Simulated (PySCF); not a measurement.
From results back to the method.

Species: F4GeH2Si.
SMILES: `F[SiH2][Ge]([F])([F])[F]`

The closed-shell ground state was solved 7 times with PySCF (density fitting, gas phase), always in the pcSseg-2 basis (278 functions), with these functionals: B97-2, B97-D, BHandHLYP, HF, LC-wPBE, mPW1PW91 and wB97X-D. Isolated species at its PBE0-D3(BJ)/def2-SVP geometry, gas phase. Relativistic effects, spin–orbit coupling among them, are left out although an element past zinc is present.

```csv
row,total energy (Eh),HOMO (eV),LUMO (eV),dipole (D)
P,-2768.3372,-8.46,-2.48,3.58
Q,-2767.5711,-9.90,-1.83,3.71
R,-2767.9235,-9.61,-1.80,3.68
S,-2767.3250,-11.20,-0.98,3.89
T,-2763.6179,-13.17,1.28,3.92
U,-2767.4451,-11.68,-0.02,3.72
V,-2766.9251,-12.46,0.36,3.73
```

Which functional belongs to which row?

P = B97-D, Q = mPW1PW91, R = B97-2, S = BHandHLYP, T = HF, U = wB97X-D, V = LC-wPBE. By rising HOMO–LUMO gap: B97-D (GGA) 5.98 eV; B97-2 (global hybrid, 21 % exact exchange) 7.81 eV; mPW1PW91 (global hybrid, 25 % exact exchange) 8.07 eV; BHandHLYP (global hybrid, 50 % exact exchange) 10.22 eV; wB97X-D (range-separated hybrid) 11.66 eV; LC-wPBE (range-separated hybrid) 12.82 eV; HF (all exact exchange) 14.45 eV. Total energies of different functionals aren't bounds to one another; each is stationary for its own functional.

The values belong to the conformer `[F:1][SiH2:2][Ge:3]([F:4])([F:5])[F:6]`: F1–Si2–Ge3–F4 -60°.

B97-D and wB97X-D is run here without its empirical dispersion term; that term would change no orbital, density or response property at a fixed geometry.

Wall-clock times with 8 atoms in the input: HF/pcSseg-2 NMR shielding, 23 s; mPW1PW91/pcSseg-2 NMR shielding, 33 s; BHandHLYP/pcSseg-2 NMR shielding, 34 s; B97-2/pcSseg-2 NMR shielding, 34 s; B97-D/pcSseg-2 NMR shielding, 43 s; wB97X-D/pcSseg-2 NMR shielding, 48 s; LC-wPBE/pcSseg-2 NMR shielding, 56 s. They ran on one thread of Arm Neoverse V1. This isn't a like-for-like benchmark. The hosts were shared with other jobs, which can slow a run.
